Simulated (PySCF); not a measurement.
Problem. What does the PBE0-D3(BJ)/def2-SVP structure of InChI=1S/CH6GeOSi/c2-4-1-3/h1H,4H2,2H3 look like in three dimensions?

Solution. 
```
atom  x, y, z in Å
O1     1.3793   -1.7632   -0.1845
C2     1.7493   -0.6160   -0.2185
Si3    0.4877    0.8489   -0.0642
Ge4   -1.6331   -0.1944    0.2022
H5     2.8445   -0.3865   -0.3445
H6     0.5897    1.6912   -1.2979
H7     0.8855    1.6997    1.1020
H8    -1.9308   -1.0719   -1.0237
H9    -1.6188   -1.0656    1.4683
H10   -2.7449    0.8627    0.3384
```

Orientation and origin are arbitrary. Atoms count from 1 in this order. The 4 heavy atoms lie in one plane (0.003 Å rms). Si3 (SiH2 silicon) is distorted tetrahedral (angles from 104.9° to 113.6°). Ge4 (germanium bonded to Si and 3 H) is tetrahedral (angles from 108.8° to 110.6°).

Bonds between heavy atoms (Å): O1=C2 1.206, C2–Si3 1.939, Si3–Ge4 2.378.

Theory: PBE0-D3(BJ)/def2-SVP geometry optimisation, gas phase in PySCF.

Point group: Cs (every atom within 0.08 Å of its image). No frequency check. The numbers are those of one conformer (O1–C2–Si3–Ge4 1°).

Time: 26 s. Hardware: Arm Neoverse V1, one thread, no GPU, shared host. This is the geometry optimisation.
